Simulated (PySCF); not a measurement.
Cartesian coordinates in Å; atom numbers follow the order of the lines, from 1:
```xyz
23

Si   -0.012   -0.067    0.003
O     0.226   -0.103    1.962
C    -0.425    0.827    2.829
C     1.310   -0.791    2.587
H    -1.288    1.230    2.293
H     0.270    1.636    3.096
H    -0.757    0.284    3.725
H     2.128   -0.087    2.798
H     0.936   -1.246    3.515
H     1.648   -1.570    1.897
O    -0.256   -0.078   -1.955
C     0.362    0.875   -2.820
C    -1.267   -0.851   -2.601
H     1.147    1.380   -2.251
H    -0.388    1.602   -3.163
H     0.801    0.335   -3.672
H    -2.109   -0.201   -2.878
H    -0.826   -1.319   -3.493
H    -1.596   -1.621   -1.898
Cl    2.131    0.017   -0.285
Cl   -2.155   -0.135    0.290
Cl   -0.085    2.098    0.021
Cl    0.062   -2.228   -0.019
```

Geometry: PBE0-D3(BJ)/def2-SVP; GIAO shifts from PySCF 2.14, gas phase, non-relativistic, averaged over equivalent atoms.

At wB97X-D/pcSseg-1 (282 basis functions):
```
                                     atoms  δ (ppm)
                                       Si1   -109.4
                                    O2/O11     60.1
                             C3/C4/C12/C13     63.5
H5/H6/H7/H8/H9/H10/H14/H15/H16/H17/H18/H19     3.86
                       Cl20/Cl21/Cl22/Cl23    261.4
```

Scale: TMS for 29Si (352.93 ppm), 13C (184.54 ppm), 1H (31.38 ppm); H2O for 17O (333.19 ppm); 35Cl (939.37 ppm) vs HCl (reference shieldings calculated alike).

Task: Predict the values at PBE0/pcSseg-1 on the same geometry.

Result: 
```json
{"atoms": "Si1", "δ at PBE0/pcSseg-1": "-106.7", "change": "+2.7"}
{"atoms": "O2/O11", "δ at PBE0/pcSseg-1": "65.3", "change": "+5.2"}
{"atoms": "C3/C4/C12/C13", "δ at PBE0/pcSseg-1": "63.2", "change": "-0.3"}
{"atoms": "H5/H6/H7/H8/H9/H10/H14/H15/H16/H17/H18/H19", "δ at PBE0/pcSseg-1": "3.87", "change": "+0.01"}
{"atoms": "Cl20/Cl21/Cl22/Cl23", "δ at PBE0/pcSseg-1": "277.5", "change": "+16.1"}
```

Referencing at the same level of theory: 29Si (σref 351.99) and 13C (σref 184.41) and 1H (σref 31.27) vs TMS; 17O (σref 334.56) vs H2O; 35Cl (σref 943.27) vs HCl.

The largest change is at Cl20/Cl21/Cl22/Cl23 (chlorine bonded to Si). Cost: 282 basis functions.

The averaged H atoms aren't alike in the static structure (σ from 26 to 28 ppm); the average presumes fast exchange among these sites. Experimental scales use liquid or dissolved standards, which lie at an offset from isolated H2O (liquid H2O: subtract about 36 ppm).

Wall time of the runs with 23 atoms in the input: PBE0/pcSseg-1 NMR shielding, 91 s; wB97X-D/pcSseg-1 NMR shielding, 99 s. They ran on 2 threads of Intel Xeon Platinum 8259CL. The times give a sense of scale, and aren't a controlled comparison. The hosts were shared with other jobs, which can slow a run.
